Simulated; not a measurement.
Values are calculated unless marked as measured or tabulated.
Problem. Species: the americium ion Am55+. Configuration: [Kr] 4d4. Level of theory: scalar-relativistic Kohn-Sham, PBEsol, spin-polarised, spherical densities, finite nucleus; open shells are filled with parallel spins first (spin-orbit coupling, left out, can overturn this in heavy ions); Fermi nuclear charge, rms radius 5.9048 fm (a radial shooting solver on a logarithmic mesh with Libxc functionals). Some entries of the table are withheld. Estimate them.

| orbital | occ. | eigenvalue (hartree) | <r^2> (bohr^2) |
|---|---|---|---|
| 1s up | 1 | -4716.639 | 0.0002391 |
| 1s down | 1 | -4716.632 | 0.0002391 |
| 2s up | 1 | -981.8042 | 0.003551 |
| 2s down | 1 | -981.5714 | 0.003551 |
| 2p up | 3 | -826.5102 | 0.003226 |
| 2p down | 3 | -826.3061 | 0.003226 |
| 3s up | 1 | -328.6642 | 0.02229 |
| 3s down | 1 | -328.5301 | 0.02228 |
| 3p up | 3 | -285.5274 | 0.02398 |
| 3p down | 3 | -285.3790 | 0.02395 |
| 3d up | 5 | -250.8527 | 0.01982 |
| 3d down | 5 | -250.6449 | 0.01980 |
| 4s up | 1 | -152.1182 | 0.08894 |
| 4s down | 1 | -151.5421 | 0.08898 |
| 4p up | 3 | (1) | 0.09912 |
| 4p down | 3 | (2) | 0.09924 |
| 4d up | 4 | -122.6166 | 0.09874 |
| 4d down | 0 | -122.0475 | 0.09890 |

Solution. 
(1) 4p up eigenvalue (hartree): -136.3840
(2) 4p down eigenvalue (hartree): -135.8182

The run behind this needed 0.17 s of wall time on one thread (processor not recorded).
